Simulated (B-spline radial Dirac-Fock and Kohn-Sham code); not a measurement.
## Core-hole lifetimes of Rf⁶⁺

System: the Rf⁶⁺ ion in the configuration 1s2 2s2 2p6 3s2 3p6 3d10 4s2 4p6 4d10 4f14 5s2 5p6 5d10 5f12 6s2 6p6 (tabulated as the ground configuration, which this calculation does not bear out).

The computed values come from an atomic code on a B-spline grid: a relativistic independent-particle model: LDA orbitals of the hole state, radiative multipoles to third order, Auger rates from the Coulomb interaction with a continuum orbital, Dirac-Fock energies.

Partial widths are in eV. Coster-Kronig decay leaves a hole in the same principal shell; its rates are the weakest part of the model, often 1.5 to 2.5 times too large and more for N holes. Holes without an open Auger channel, or with an unreliable SCF state, are not listed.

```csv
hole,radiative,Auger,Coster-Kronig,total,fluorescence yield,lifetime (fs)
K,148,2.67,0,150,0.982,0.00438
L1,4.71,2.43,11.5,18.6,0.253,0.0353
L2,7.81,3.18,2.56,13.6,0.576,0.0486
L3,6.33,5.30,0,11.6,0.544,0.0566
M1,0.258,1.96,18.2,20.4,0.0126,0.0322
M2,0.259,2.05,14.0,16.3,0.0159,0.0404
M3,0.293,3.21,9.61,13.1,0.0223,0.0502
M4,0.412,4.44,0.542,5.39,0.0764,0.122
M5,0.374,4.81,0,5.19,0.0720,0.127
N1,0.0195,0.702,12.8,13.5,0.00144,0.0487
N2,0.0224,0.752,9.82,10.6,0.00211,0.0621
N3,0.0144,0.895,8.01,8.91,0.00162,0.0738
N4,0.0104,1.04,4.64,5.69,0.00183,0.116
N5,0.00821,1.18,5.12,6.31,0.00130,0.104
```
